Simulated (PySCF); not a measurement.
## Substituent chemical shifts

Parent skeleton `[SiH3:1][CH:2]([SiH3:3])[SiH3:4]`; one hydrogen on atom 1 is replaced by X. Hydrogens on one atom are averaged.

[PySCF: PBE0-D3(BJ)/def2-SVP geometry; GIAO PBE0/pcSseg-1 shieldings; single conformer; one averaged value for each set of equivalent atoms; relativity neglected; no solvent]

Referencing at the same level of theory: ²⁹Si (σ = 351.99 ppm) and ¹³C (σ = 184.41 ppm) and ¹H (σ = 31.27 ppm) against TMS.

Parent (X = H): Si1 -61.7, C2 -24.1, Si3/Si4 -61.7, H(Si1) 4.05, H(C2) -0.95, H(Si3)/H(Si4) 4.05 ppm. Effects are Δδ = δ(X) − δ(H), positive for deshielding.

(1) Order these by the shift of C2, most shielded first.
A. X = N-pyrrolidinyl
B. X = SCH3
C. X = CH2NH2
D. X = OGeH3
E. X = COCH3

(2) Order these by the shift of H(Si3)/H(Si4), most shielded first.
A. X = CONMe2
B. X = OGeH3
C. X = N-pyrrolidinyl

(3) Order these by the shift of H(C2), most shielded first.
A. X = CF3
B. X = COCH3
C. X = N-pyrrolidinyl
D. X = OGeH3
E. X = NHCHO

Answers

(1) E (-4.6 ppm), C (-0.2 ppm), B (+1.5 ppm), A (+5.6 ppm), D (+10.8 ppm).

(2) C (-0.14 ppm), A (-0.02 ppm), B (+0.10 ppm).

(3) D (-0.21 ppm), B (-0.01 ppm), A (+0.39 ppm), C (+0.60 ppm), E (+1.46 ppm).

Run times: 10 timed runs behind this (PBE0/pcSseg-1 NMR shielding; inputs of 14 to 26 atoms) took 9.8 to 92 s of wall time each (median 51 s), on one thread of various Arm Neoverse processors (where recorded). Some hosts were shared, so the times are rough.
